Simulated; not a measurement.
Te2+, 50 electrons, occupied as [Kr] 4d10 5s2 5p2. All-electron calculation, scalar-relativistic Kohn-Sham, PBE, spin-polarised, spherical densities, finite nucleus; open shells are filled with parallel spins first (spin-orbit coupling, left out, can overturn this in heavy ions); Fermi nuclear charge, rms radius 4.7423 fm. Program: a radial shooting solver on a logarithmic mesh with Libxc functionals.

Local quantities along the radius. ELF = 1/(1 + alpha^2) is the electron localisation function; alpha = (tau - tau_W)/tau_unif compares the Pauli kinetic energy density with that of the uniform gas (summed over spins). tau is taken from the large components.

r (bohr),ELF,alpha
0.001968,0.999,0.02441
0.002273,0.999,0.02519
0.002625,0.999,0.02624
0.003007,0.999,0.02753
0.003473,0.999,0.02930
0.004011,0.999,0.03158
0.004632,0.999,0.03453
0.00535,0.999,0.03837
0.006129,0.998,0.04309
0.007078,0.998,0.04969
0.008175,0.997,0.05862
0.009441,0.995,0.07095
0.01082,0.992,0.08722
0.01249,0.988,0.1119
0.01443,0.978,0.1486
0.01666,0.960,0.2044
0.01924,0.922,0.2911
0.02204,0.852,0.4171
0.02546,0.724,0.6178
0.0294,0.554,0.8980
0.03395,0.403,1.217
0.03921,0.325,1.441
0.04493,0.328,1.432
0.05189,0.408,1.205
0.05992,0.543,0.9179
0.0692,0.670,0.7015
0.07992,0.742,0.5891
0.09156,0.750,0.5776
0.1057,0.684,0.6797
0.1221,0.534,0.9334
0.141,0.374,1.294
0.1629,0.320,1.459
0.1866,0.398,1.230
0.2155,0.572,0.8658
0.2489,0.713,0.6338
0.2874,0.766,0.5534
0.332,0.720,0.6237
0.3803,0.536,0.9313
0.4392,0.262,1.677
0.5073,0.195,2.034
0.5858,0.386,1.261
0.6766,0.665,0.7098
0.7751,0.763,0.5575
0.8952,0.747,0.5823
1.034,0.643,0.7446
1.194,0.470,1.062
1.368,0.326,1.438
1.58,0.288,1.574
1.824,0.390,1.249
2.107,0.580,0.8512
2.433,0.706,0.6450
2.788,0.717,0.6284
3.22,0.616,0.7893
3.718,0.402,1.220
4.294,0.168,2.227
4.959,0.042,4.784
5.682,0.007,11.64
6.562,0.001,36.51
7.578,0.000,145.1

On this mesh the ELF has minima near r = 0.039, 0.16, 0.51, 1.6 bohr, which separate the shells, and maxima near 0.092 (0.75), 0.29 (0.77), 0.78 (0.76), 2.8 (0.72).

Time and hardware: the calculation behind this took 0.28 s on one thread of Arm Neoverse N1. The host was shared, so the time is rough.
